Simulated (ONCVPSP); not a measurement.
**PBEsol ONCV dataset for Pm (Z = 61), scalar-relativistic all-electron reference.**

ONCVPSP 4.0.1 input, shortened (lines: element, Z, core and valence counts, functional; n l f; lmax; l rc ep ncon nbas qcut; lloc lpopt rc5 dvloc0; l nproj debl; icmod fcfact rcfact), PBEsol, scalar-relativistic:

```
  Pm 61.00    9    4  -116133      upf
    1    0    2.00
    2    0    2.00
    2    1    6.00
    3    0    2.00
    3    1    6.00
    3    2   10.00
    4    0    2.00
    4    1    6.00
    4    2   10.00
    4    3    5.00
    5    0    2.00
    5    1    6.00
    6    0    2.00
    3
    0    2.80    0.00    3    7    5.00
    1    1.90    0.00    5   10    3.50
    2    2.70    0.40    3    6    3.70
    3    1.50    0.00    3    8   10.00
    3    5    1.50    0.00
    0    2    0.60
    1    1    2.20
    2    2    2.90
    3    0    1.10
    3    5.25    1.20
```

In the d channel the program set the typed energies aside and used 0.050, 2.950 Ha.

All-electron outer shells of the reference configuration (PBEsol, scalar-relativistic, ld1.x):

| shell | level (eV) | outermost node (bohr) | outermost maximum (bohr) |
| --- | --- | --- | --- |
| 5s | -41.90 | 0.70 | 1.29 |
| 5p | -22.68 | 0.75 | 1.46 |
| 6s | -3.56 | 1.73 | 3.72 |
| 4f | -2.19 | – | 0.64 |

**Question.** Does the generator finish with these settings?

**Answer.** Yes, a potential is produced and its reference levels are reproduced.

**Question.** Estimate the cutoffs (Ha) at which the residual kinetic energy of the hardest occupied pseudo-wave falls to 1 and 0.1 mHa per electron.

**Answer.** 53 Ha and 90 Ha.

**Question.** What does a ghost test show?

**Answer.** Ghosts flagged at negative energy: s at -162.7 eV, p at -29.6 eV; GHOST(+) flagged for d at 158.9 eV. A true bound ghost makes a file unfit for plane-wave use.

Tests left out (the all-electron energies of this program are off by 10 to 40 meV for near-neutral 4f atoms).

Cost: the ONCVPSP run behind this needed 5.2 s of wall time on one thread (processor not recorded).
